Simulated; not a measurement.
Exchange energies: the exact (Fock) value of the Kohn-Sham orbitals and density-functional approximations, as 100 (|E| - |E exact|)/|E exact|, negative where the magnitude is too small. Species: Ca [Ar] 4s2; Ac+ [Rn] 7s2; Ge4+ [Ar] 3d10; C2+ [He] 2s2; No [Rn] 5f14 7s2. All-electron calculation, non-relativistic Kohn-Sham, r2SCAN, spin-polarised, spherical densities, point nucleus; meta-GGA in the generalised Kohn-Sham scheme. Program: a radial shooting solver on a logarithmic mesh with Libxc functionals. Every spin shell is full or empty, so the densities are truly spherical. Functionals are evaluated on that one density, not self-consistently.

| functional | Ca | Ac+ | Ge4+ | C2+ | No |
|---|---|---|---|---|---|
| exact (hartree) | -35.2047 | -408.210 | -76.3985 | -4.31041 | -511.803 |
| LDA | -7.39 | -3.68 | -5.82 | -12.89 | -3.37 |
| PBEsol | -3.28 | -1.77 | -2.60 | -5.32 | -1.59 |
| RPBE | -0.04 | -0.27 | -0.08 | +0.56 | -0.20 |
| PW91 | -0.09 | 0.00 | +0.04 | -0.68 | +0.07 |
| PW86 | +0.42 | -0.46 | +0.13 | +0.66 | -0.43 |
| OPTX | +0.14 | +1.96 | +0.87 | -0.03 | +2.21 |
| WC | -1.45 | -0.64 | -1.01 | -3.07 | -0.53 |
| EV93 | +0.89 | -0.59 | +0.22 | +4.58 | -0.53 |
| APBE | +0.56 | +0.18 | +0.49 | +0.55 | +0.23 |
| TPSS | +0.15 | -0.50 | +0.01 | +0.48 | -0.45 |
| SCAN | +0.27 | 0.00 | +0.26 | -0.31 | +0.02 |
| Tao-Mo | -0.24 | -0.87 | -0.58 | +0.64 | -0.79 |

Cost: 5 timed runs behind this took 0.13 to 0.51 s of wall time each (median 0.23 s), on one thread (processor not recorded).
